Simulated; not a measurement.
Reaction (ligand exchange at the Si–N bond): `CBN[SiH3]` + `CC(C)S` → `CC(C)S[SiH3]` + `CBN`

Program: an electronic-structure code. Geometries: PBE0-D4/def2-TZVP. ΔE: electronic, gas phase. CBS: MP2 limit from def2 TZ/QZ plus the TZ coupled-cluster correction, frozen cores. Functionals use def2-TZVPP. B3LYP here is the variant with VWN-RPA as its local correlation; programs differ in this. Each species was taken in one conformer, which may not be the lowest.

`CBN[SiH3]`:

Cartesian coordinates in Å:
```
C -1.617 -0.436 -0.029
B -0.242 -1.183 0.053
N 0.988 -0.500 0.058
Si 1.239 1.224 -0.022
H -2.172 -0.778 -0.910
H -1.563 0.655 -0.073
H -2.241 -0.706 0.830
H -0.212 -2.384 0.115
H 1.822 -1.066 0.112
H 0.689 1.798 -1.277
H 2.706 1.454 0.018
H 0.603 1.921 1.126
```

`CC(C)S`:

Z-matrix (Å, degrees):
```
C
C 1 1.518
H 1 1.090 2 111.4
H 1 1.094 2 110.6 3 120.1
H 1 1.094 2 110.4 3 -120.8
C 2 1.518 1 112.3 3 178.7
S 2 1.822 1 111.9 3 -54.5
H 2 1.095 1 109.0 3 57.8
H 6 1.094 2 110.6 1 61.2
H 6 1.095 2 110.4 1 -57.9
H 6 1.090 2 111.4 1 -178.7
H 7 1.344 2 96.4 1 -63.5
```

`CC(C)S[SiH3]`:

Cartesian coordinates in Å:
```
C 1.326 0.516 0.316
C -0.113 0.583 -0.155
C -0.733 1.944 0.102
S -1.173 -0.663 0.687
Si -0.499 -2.459 -0.224
H 1.386 0.702 1.391
H 1.924 1.275 -0.199
H 1.777 -0.458 0.118
H -0.165 0.363 -1.226
H -0.148 2.720 -0.400
H -1.758 1.992 -0.267
H -0.743 2.168 1.172
H -1.441 -3.517 0.215
H 0.883 -2.841 0.175
H -0.524 -2.325 -1.706
```

`CBN`:

Z-matrix (Å, degrees):
```
C
B 1 1.568
H 1 1.095 2 110.4
H 1 1.096 2 110.3 3 116.2
H 1 1.094 2 114.3 3 -121.9
N 2 1.392 1 122.0 3 122.1
H 2 1.202 1 121.0 3 -57.9
H 6 1.005 2 123.2 1 180.0
H 6 1.007 2 123.1 1 -0.0
```

```tsv
level	ΔE (kcal/mol)	difference from CCSD(T)/CBS
PBE-D4	-6.9	-2.6
r2SCAN-D4	-5.5	-1.2
PBE0-D4	-6.1	-1.8
B3LYP-D4	-4.5	-0.2
ωB97X-V	-4.2	0.1
ωB97M-V	-4.2	0.1
B2PLYP	-4.0	0.3
PBE	-6.6	-2.3
r2SCAN	-5.4	-1.1
PBE0	-5.8	-1.5
B3LYP	-4.0	0.3
HF/def2-TZVPP	-1.5	2.8
MP2/def2-TZVPP	-4.4	-0.1
SCS-MP2/def2-TZVPP	-3.3	1.0
CCSD/def2-TZVPP	-3.1	1.2
CCSD(T)/def2-TZVPP	-3.7	0.6
HF/def2-QZVPP	-1.3	3.0
MP2/def2-QZVPP	-4.6	-0.3
SCS-MP2/def2-QZVPP	-3.6	0.7
HF/CBS(def2)	-1.2	3.1
MP2/CBS(def2)	-5.0	-0.7
CCSD/CBS(def2)	-3.7	0.6
CCSD(T)/CBS	-4.3	0
```

Largest T1 diagnostic among the species: 0.012.

In def2-TZVPP, CCSD(T) changes the Hartree–Fock value by −2.2 kcal/mol (the triples alone add −0.6 kcal/mol) and MP2 changes it by −2.9 kcal/mol. From PBE to PBE0 (25 % exact exchange), in def2-TZVPP and without D4, ΔE moves by +0.7 kcal/mol.

CCSD(T)/CBS has its own doubt, a few kJ/mol and more with outer-core shells, so smaller differences from it don't rank the levels.

Wall times of runs on species here (9 to 15 atoms): PBE0-D4/def2-TZVPP single point (4 runs), 1.8 to 3.5 s each on 2 to 4 threads, plus one NVIDIA H100 GPU for one of the runs; B3LYP-D4/def2-TZVPP single point (4 runs), 2.5 to 5.5 s each on 2 to 4 threads, plus one NVIDIA H100 GPU for one of the runs; wB97X-V/def2-TZVPP single point (4 runs), 2.8 to 10 s each on 2 to 4 threads, plus one NVIDIA H100 GPU for one of the runs; B97M-V/def2-TZVPP single point (3 runs), 4.6 to 12 s each on 2 to 4 threads; PBE0-D4/def2-TZVP relaxation (4 runs), 10 to 87 s each on 2 to 4 threads, plus one NVIDIA H100 GPU for one of the runs; PBE0-D4/def2-TZVP vibrational analysis (3 runs), 65 s to 2.7 min each on 2 to 4 threads. They ran on AMD EPYC 7R13 or Arm Neoverse V2 (where recorded). Some hosts and some GPUs were shared with other jobs. The program was a development build.
